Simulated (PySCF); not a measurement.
PySCF job for C₄H₃N₂, SMILES [c]1cncnc1, multiplicity 2, M06-2X/def2-TZVP. Geometry optimised at PBE-D3(BJ)/def2-SVP. The isomer is the one that the SMILES or the coordinates give; other isomers of the formula were not compared.

```python
import numpy as np
from pyscf import gto, scf, dft, lo
from pyscf.data import radii
from pyscf.prop.polarizability import uks as pol

mol = gto.M(
    atom='''
    C    -0.00000000    0.00000001    1.37529101
    C     0.00000000    1.21010339    0.69673604
    N     0.00000000    1.20399095   -0.65610088
    C     0.00000000   -0.00000001   -1.24616519
    N    -0.00000000   -1.20399096   -0.65610086
    C    -0.00000000   -1.21010338    0.69673606
    H    -0.00000001    2.19252631    1.20099599
    H    -0.00000000   -0.00000003   -2.35216736
    H     0.00000001   -2.19252628    1.20099602
    ''',
    basis='def2-TZVP',
    charge=0,
    spin=1,
    max_memory=1600,
    verbose=4,
)
mf = dft.UKS(mol, xc='m06-2x').density_fit(auxbasis='def2-universal-jkfit')
mf.grids.level = 4
mf.conv_tol = 1e-10
mf.max_cycle = 100
mf.kernel()
fine, coarse = mf.grids, dft.Grids(mol).set(level=1).build(with_non0tab=True)
for _ in range(3):  # follow internal instabilities
    mf.grids = coarse
    mo, _, stable, _ = mf.stability(return_status=True, nroots=4)
    mf.grids = fine
    if stable:
        break
    mf.kernel(mf.make_rdm1(mo, mf.mo_occ))
mf.analyze()

# [left out here: the lines that compute and print the populations, bond orders and multipoles]
```

Log of the run:

```
[...]
spin_pop of  5 C 4f-1     -0.00001
spin_pop of  5 C 4f+0      0.00000
spin_pop of  5 C 4f+1     -0.00000
spin_pop of  5 C 4f+2      0.00002
spin_pop of  5 C 4f+3      0.00000
spin_pop of  6 H 1s        0.00856
spin_pop of  6 H 2s        0.00016
spin_pop of  6 H 3s        0.00001
spin_pop of  6 H 2px      -0.00001
spin_pop of  6 H 2py       0.00000
spin_pop of  6 H 2pz       0.00005
spin_pop of  7 H 1s        0.00629
spin_pop of  7 H 2s        0.00005
spin_pop of  7 H 3s        0.00001
spin_pop of  7 H 2px      -0.00001
spin_pop of  7 H 2py      -0.00001
spin_pop of  7 H 2pz       0.00001
spin_pop of  8 H 1s        0.00856
spin_pop of  8 H 2s        0.00016
spin_pop of  8 H 3s        0.00001
spin_pop of  8 H 2px      -0.00001
spin_pop of  8 H 2py       0.00000
spin_pop of  8 H 2pz       0.00005
 ** Mulliken Spin Density (per atom)  **
spin density of  0 C =      1.00169
spin density of  1 C =     -0.06488
spin density of  2 N =      0.07494
spin density of  3 C =     -0.04568
spin density of  4 N =      0.07494
spin density of  5 C =     -0.06488
spin density of  6 H =      0.00877
spin density of  7 H =      0.00634
spin density of  8 H =      0.00877
 ** Mulliken pop alpha/beta on meta-lowdin orthogonal AOs **
 ** Mulliken pop       alpha | beta **
pop of  0 C 1s        0.99998 | 0.99997
pop of  0 C 2s        0.62821 | 0.46845
pop of  0 C 3s        0.00502 | 0.00166
pop of  0 C 4s        0.00014 | 0.00017
pop of  0 C 5s        0.00007 | 0.00006
pop of  0 C 2px       0.53351 | 0.44472
pop of  0 C 2py       0.52166 | 0.50514
pop of  0 C 2pz       0.82600 | 0.09557
pop of  0 C 3px       0.00059 | 0.00084
pop of  0 C 3py       0.00380 | 0.00347
pop of  0 C 3pz       0.00401 | 0.00127
pop of  0 C 4px       0.00001 | 0.00004
pop of  0 C 4py       0.00037 | 0.00042
pop of  0 C 4pz       0.00035 | 0.00012
pop of  0 C 3dxy      0.00010 | 0.00010
pop of  0 C 3dyz      0.00149 | 0.00164
pop of  0 C 3dz^2     0.00029 | 0.00038
pop of  0 C 3dxz      0.00065 | 0.00096
pop of  0 C 3dx2-y2    0.00105 | 0.00085
pop of  0 C 4dxy      0.00005 | 0.00004
pop of  0 C 4dyz      0.00013 | 0.00013
pop of  0 C 4dz^2     0.00011 | 0.00018
pop of  0 C 4dxz      0.00002 | 0.00002
pop of  0 C 4dx2-y2    0.00014 | 0.00016
pop of  0 C 4f-3      0.00031 | 0.00031
pop of  0 C 4f-2      0.00000 | 0.00000
pop of  0 C 4f-1      0.00011 | 0.00014
pop of  0 C 4f+0      0.00012 | 0.00004
pop of  0 C 4f+1      0.00002 | 0.00002
pop of  0 C 4f+2      0.00053 | 0.00033
pop of  0 C 4f+3      0.00014 | 0.00009
pop of  1 C 1s        0.99998 | 0.99998
pop of  1 C 2s        0.49056 | 0.49411
pop of  1 C 3s        0.00276 | 0.00255
pop of  1 C 4s        0.00051 | 0.00046
pop of  1 C 5s        0.00008 | 0.00008
pop of  1 C 2px       0.43600 | 0.48144
pop of  1 C 2py       0.54325 | 0.54895
pop of  1 C 2pz       0.46569 | 0.47878
pop of  1 C 3px       0.00039 | 0.00052
pop of  1 C 3py       0.00329 | 0.00268
pop of  1 C 3pz       0.00572 | 0.00432
pop of  1 C 4px       0.00003 | 0.00003
pop of  1 C 4py       0.00037 | 0.00033
pop of  1 C 4pz       0.00051 | 0.00037
pop of  1 C 3dxy      0.00049 | 0.00045
pop of  1 C 3dyz      0.00154 | 0.00175
pop of  1 C 3dz^2     0.00107 | 0.00076
pop of  1 C 3dxz      0.00100 | 0.00092
pop of  1 C 3dx2-y2    0.00122 | 0.00099
pop of  1 C 4dxy      0.00002 | 0.00002
pop of  1 C 4dyz      0.00028 | 0.00024
pop of  1 C 4dz^2     0.00018 | 0.00014
pop of  1 C 4dxz      0.00000 | 0.00000
pop of  1 C 4dx2-y2    0.00007 | 0.00007
pop of  1 C 4f-3      0.00034 | 0.00031
pop of  1 C 4f-2      0.00001 | 0.00001
pop of  1 C 4f-1      0.00009 | 0.00010
pop of  1 C 4f+0      0.00037 | 0.00037
pop of  1 C 4f+1      0.00007 | 0.00007
pop of  1 C 4f+2      0.00036 | 0.00034
pop of  1 C 4f+3      0.00007 | 0.00007
pop of  2 N 1s        0.99998 | 0.99998
pop of  2 N 2s        0.70296 | 0.70327
pop of  2 N 3s        0.00492 | 0.00496
pop of  2 N 4s        0.00022 | 0.00022
pop of  2 N 5s        0.00002 | 0.00002
pop of  2 N 2px       0.57051 | 0.55012
pop of  2 N 2py       0.73781 | 0.73187
pop of  2 N 2pz       0.63479 | 0.58605
pop of  2 N 3px       0.00098 | 0.00093
pop of  2 N 3py       0.00408 | 0.00412
pop of  2 N 3pz       0.00342 | 0.00326
pop of  2 N 4px       0.00004 | 0.00003
pop of  2 N 4py       0.00020 | 0.00016
pop of  2 N 4pz       0.00011 | 0.00012
pop of  2 N 3dxy      0.00110 | 0.00110
pop of  2 N 3dyz      0.00089 | 0.00095
pop of  2 N 3dz^2     0.00167 | 0.00159
pop of  2 N 3dxz      0.00050 | 0.00053
pop of  2 N 3dx2-y2    0.00196 | 0.00196
pop of  2 N 4dxy      0.00003 | 0.00003
pop of  2 N 4dyz      0.00008 | 0.00008
pop of  2 N 4dz^2     0.00011 | 0.00011
pop of  2 N 4dxz      0.00003 | 0.00003
pop of  2 N 4dx2-y2    0.00013 | 0.00013
pop of  2 N 4f-3      0.00009 | 0.00009
pop of  2 N 4f-2      0.00003 | 0.00003
pop of  2 N 4f-1      0.00010 | 0.00009
pop of  2 N 4f+0      0.00039 | 0.00036
pop of  2 N 4f+1      0.00004 | 0.00004
pop of  2 N 4f+2      0.00014 | 0.00014
pop of  2 N 4f+3      0.00002 | 0.00002
pop of  3 C 1s        0.99998 | 0.99998
pop of  3 C 2s        0.48455 | 0.48563
pop of  3 C 3s        0.00303 | 0.00299
pop of  3 C 4s        0.00064 | 0.00066
pop of  3 C 5s        0.00010 | 0.00011
pop of  3 C 2px       0.43917 | 0.47725
pop of  3 C 2py       0.43836 | 0.44163
pop of  3 C 2pz       0.53369 | 0.53660
pop of  3 C 3px       0.00057 | 0.00075
pop of  3 C 3py       0.00859 | 0.00883
pop of  3 C 3pz       0.00228 | 0.00222
pop of  3 C 4px       0.00004 | 0.00004
pop of  3 C 4py       0.00053 | 0.00058
pop of  3 C 4pz       0.00039 | 0.00041
pop of  3 C 3dxy      0.00131 | 0.00125
pop of  3 C 3dyz      0.00205 | 0.00209
pop of  3 C 3dz^2     0.00154 | 0.00156
pop of  3 C 3dxz      0.00079 | 0.00075
pop of  3 C 3dx2-y2    0.00083 | 0.00078
pop of  3 C 4dxy      0.00000 | 0.00000
pop of  3 C 4dyz      0.00005 | 0.00004
pop of  3 C 4dz^2     0.00026 | 0.00024
pop of  3 C 4dxz      0.00003 | 0.00004
pop of  3 C 4dx2-y2    0.00024 | 0.00025
pop of  3 C 4f-3      0.00031 | 0.00031
pop of  3 C 4f-2      0.00001 | 0.00001
pop of  3 C 4f-1      0.00007 | 0.00007
pop of  3 C 4f+0      0.00040 | 0.00040
pop of  3 C 4f+1      0.00004 | 0.00004
pop of  3 C 4f+2      0.00039 | 0.00038
pop of  3 C 4f+3      0.00015 | 0.00016
pop of  4 N 1s        0.99998 | 0.99998
pop of  4 N 2s        0.70296 | 0.70327
pop of  4 N 3s        0.00492 | 0.00496
pop of  4 N 4s        0.00022 | 0.00022
pop of  4 N 5s        0.00002 | 0.00002
pop of  4 N 2px       0.57051 | 0.55012
pop of  4 N 2py       0.73781 | 0.73187
pop of  4 N 2pz       0.63479 | 0.58605
pop of  4 N 3px       0.00098 | 0.00093
pop of  4 N 3py       0.00408 | 0.00412
pop of  4 N 3pz       0.00342 | 0.00326
pop of  4 N 4px       0.00004 | 0.00003
pop of  4 N 4py       0.00020 | 0.00016
pop of  4 N 4pz       0.00011 | 0.00012
pop of  4 N 3dxy      0.00110 | 0.00110
pop of  4 N 3dyz      0.00089 | 0.00095
pop of  4 N 3dz^2     0.00167 | 0.00159
pop of  4 N 3dxz      0.00050 | 0.00053
pop of  4 N 3dx2-y2    0.00196 | 0.00196
pop of  4 N 4dxy      0.00003 | 0.00003
pop of  4 N 4dyz      0.00008 | 0.00008
pop of  4 N 4dz^2     0.00011 | 0.00011
pop of  4 N 4dxz      0.00003 | 0.00003
pop of  4 N 4dx2-y2    0.00013 | 0.00013
pop of  4 N 4f-3      0.00009 | 0.00009
pop of  4 N 4f-2      0.00003 | 0.00003
pop of  4 N 4f-1      0.00010 | 0.00009
pop of  4 N 4f+0      0.00039 | 0.00036
pop of  4 N 4f+1      0.00004 | 0.00004
pop of  4 N 4f+2      0.00014 | 0.00014
pop of  4 N 4f+3      0.00002 | 0.00002
pop of  5 C 1s        0.99998 | 0.99998
pop of  5 C 2s        0.49056 | 0.49411
pop of  5 C 3s        0.00276 | 0.00255
pop of  5 C 4s        0.00051 | 0.00046
pop of  5 C 5s        0.00008 | 0.00008
pop of  5 C 2px       0.43600 | 0.48144
pop of  5 C 2py       0.54325 | 0.54895
pop of  5 C 2pz       0.46569 | 0.47878
pop of  5 C 3px       0.00039 | 0.00052
pop of  5 C 3py       0.00329 | 0.00268
pop of  5 C 3pz       0.00572 | 0.00432
pop of  5 C 4px       0.00003 | 0.00003
pop of  5 C 4py       0.00037 | 0.00033
pop of  5 C 4pz       0.00051 | 0.00037
pop of  5 C 3dxy      0.00049 | 0.00045
pop of  5 C 3dyz      0.00154 | 0.00175
pop of  5 C 3dz^2     0.00107 | 0.00076
pop of  5 C 3dxz      0.00100 | 0.00092
pop of  5 C 3dx2-y2    0.00122 | 0.00099
pop of  5 C 4dxy      0.00002 | 0.00002
pop of  5 C 4dyz      0.00028 | 0.00024
pop of  5 C 4dz^2     0.00018 | 0.00014
pop of  5 C 4dxz      0.00000 | 0.00000
pop of  5 C 4dx2-y2    0.00007 | 0.00007
pop of  5 C 4f-3      0.00034 | 0.00031
pop of  5 C 4f-2      0.00001 | 0.00001
pop of  5 C 4f-1      0.00009 | 0.00010
pop of  5 C 4f+0      0.00037 | 0.00037
pop of  5 C 4f+1      0.00007 | 0.00007
pop of  5 C 4f+2      0.00036 | 0.00034
pop of  5 C 4f+3      0.00007 | 0.00007
pop of  6 H 1s        0.42817 | 0.41961
pop of  6 H 2s        0.00337 | 0.00321
pop of  6 H 3s        0.00155 | 0.00154
pop of  6 H 2px       0.00001 | 0.00002
pop of  6 H 2py       0.00043 | 0.00043
pop of  6 H 2pz       0.00016 | 0.00011
pop of  7 H 1s        0.43017 | 0.42388
pop of  7 H 2s        0.00350 | 0.00345
pop of  7 H 3s        0.00156 | 0.00155
pop of  7 H 2px       0.00002 | 0.00003
pop of  7 H 2py       0.00015 | 0.00016
pop of  7 H 2pz       0.00052 | 0.00052
pop of  8 H 1s        0.42817 | 0.41961
pop of  8 H 2s        0.00337 | 0.00321
pop of  8 H 3s        0.00155 | 0.00154
pop of  8 H 2px       0.00001 | 0.00002
pop of  8 H 2py       0.00043 | 0.00043
pop of  8 H 2pz       0.00016 | 0.00011
In total            21.00000 | 20.00000
 [note: PySCF takes these on meta-Lowdin orbitals]
 ** Mulliken atomic charges   ( Nelec_alpha | Nelec_beta ) **
charge of  0C =     -0.05627  (     3.52898      2.52729 )
charge of  1C =      0.02250  (     2.95631      3.02119 )
charge of  2N =     -0.25977  (     3.66735      3.59241 )
charge of  3C =      0.11357  (     2.92037      2.96606 )
charge of  4N =     -0.25977  (     3.66735      3.59241 )
charge of  5C =      0.02250  (     2.95631      3.02119 )
charge of  6H =      0.14138  (     0.43370      0.42493 )
charge of  7H =      0.13448  (     0.43593      0.42959 )
charge of  8H =      0.14138  (     0.43370      0.42493 )
Dipole moment(X, Y, Z, Debye): -0.00000, -0.00000,  1.40528
Mulliken charges [-0.0354 -0.0256 -0.2263  0.056  -0.2263 -0.0256  0.1634  0.1564  0.1634] spin [ 1.0034 -0.0669  0.0773 -0.0495  0.0773 -0.0669  0.0092  0.0069  0.0092]
lowdin charges [-0.0101 -0.1944  0.1149 -0.2707  0.1149 -0.1944  0.1487  0.1424  0.1487] spin [ 0.8084  0.0474  0.0556 -0.0282  0.0556  0.0474  0.0051  0.0038  0.0051]
meta_lowdin charges [-0.0563  0.0225 -0.2598  0.1136 -0.2598  0.0225  0.1414  0.1345  0.1414] spin [ 1.0017 -0.0649  0.0749 -0.0457  0.0749 -0.0649  0.0088  0.0063  0.0088]
bond order C1-C2: Mayer 1.430, Wiberg (Lowdin) 1.696
bond order C1-N3: Mayer 0.048, Wiberg (Lowdin) 0.231
bond order C2-N3: Mayer 1.417, Wiberg (Lowdin) 1.742
bond order C1-C4: Mayer 0.081, Wiberg (Lowdin) 0.146
bond order C2-C4: Mayer 0.028, Wiberg (Lowdin) 0.307
bond order N3-C4: Mayer 1.459, Wiberg (Lowdin) 1.809
bond order C1-N5: Mayer 0.048, Wiberg (Lowdin) 0.231
bond order C2-N5: Mayer 0.083, Wiberg (Lowdin) 0.107
bond order N3-N5: Mayer -0.008, Wiberg (Lowdin) 0.150
bond order C4-N5: Mayer 1.459, Wiberg (Lowdin) 1.809
bond order C1-C6: Mayer 1.430, Wiberg (Lowdin) 1.696
bond order C2-C6: Mayer 0.034, Wiberg (Lowdin) 0.281
bond order N3-C6: Mayer 0.083, Wiberg (Lowdin) 0.107
bond order C4-C6: Mayer 0.028, Wiberg (Lowdin) 0.307
bond order N5-C6: Mayer 1.417, Wiberg (Lowdin) 1.742
bond order C2-H7: Mayer 0.966, Wiberg (Lowdin) 0.850
bond order C4-H8: Mayer 0.959, Wiberg (Lowdin) 0.860
bond order C6-H9: Mayer 0.966, Wiberg (Lowdin) 0.850
dipole / D [-0.     -0.      1.4053] traceless quadrupole (Buckingham) / D A [[-1.7104 -0.      0.    ]
 [-0.     -1.0026  0.    ]
 [ 0.      0.      2.7129]]
ESP charges [-0.4304  0.4966 -0.7419  0.76   -0.7419  0.4966  0.0751  0.0107  0.0751]
Isotropic polarizability 54.395839808
Polarizability anisotropy 32.3849496059
```

Self-consistency was reached.

Cost: about 17 core-minutes (a rough figure).
